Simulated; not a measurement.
Computed order of ionisation of potassium. At each step one electron was removed from each of the four highest sub-shells of the ion before, moves of one valence electron (up to charge 6) and the configuration listed by NIST were tried, and the lowest configuration was kept. Method: Dirac Kohn-Sham, BLYP, spin-unpolarised, spherical densities, finite nucleus; Fermi nuclear charge, rms radius of each element as measured or else 0.836 A^(1/3) + 0.57 fm; computed with a radial shooting solver on a logarithmic mesh with Libxc functionals. Sub-shells are occupied by j as written (lower j first in brackets).

species   lowest configuration found  NIST configuration  margin to the next tried (eV)  IE (eV)  NIST IE (eV)       kind
K                           [Ar] 4s1                same                          1.641    4.359         4.341       exp.
K+                              [Ar]                same                         20.252   31.685        31.625       exp.
K2+      [Ne] 3s2 3p(1/2: 2, 3/2: 3)                same                          0.301   46.625        45.803  semi-emp.
K3+      [Ne] 3s2 3p(1/2: 2, 3/2: 2)                same                          0.332   62.742         60.92  semi-emp.
K4+      [Ne] 3s2 3p(1/2: 2, 3/2: 1)                same                          0.364   79.903          82.7  semi-emp.
K5+      [Ne] 3s2 3p(1/2: 2, 3/2: 0)                same                          0.399   98.432          99.4  semi-emp.
K6+      [Ne] 3s2 3p(1/2: 1, 3/2: 0)                same                         18.486   117.41         117.6       exp.
K7+                         [Ne] 3s2                same                         18.741   155.97        154.87  semi-emp.
K8+                         [Ne] 3s1                same                         290.62   176.37        175.82  semi-emp.
K9+                             [Ne]                same                         298.91   505.06         503.7  semi-emp.
K10+     [He] 2s2 2p(1/2: 2, 3/2: 3)                same                          3.191   570.27           566  semi-emp.
K11+     [He] 2s2 2p(1/2: 2, 3/2: 2)                same                          3.385   638.13           631  semi-emp.
K12+     [He] 2s2 2p(1/2: 2, 3/2: 1)                same                          3.588   708.47         714.7  semi-emp.
K13+     [He] 2s2 2p(1/2: 2, 3/2: 0)                same                          3.801   785.12         786.3  semi-emp.

Reference values: NIST Atomic Spectra Database (exp. = measured, semi-emp. = semi-empirical, theory = theoretical value adopted there). Spin polarisation and multiplet splitting are left out, so open shells lie too high by an amount that depends on their filling.

Beside tabulated values, note that spin-unpolarised runs miss the spin-polarisation part of the exchange energy of open shells.

Cost: 15 timed runs behind this needed 0.03 to 3.3 s of wall time each (median 0.04 s), on one thread (processor not recorded).
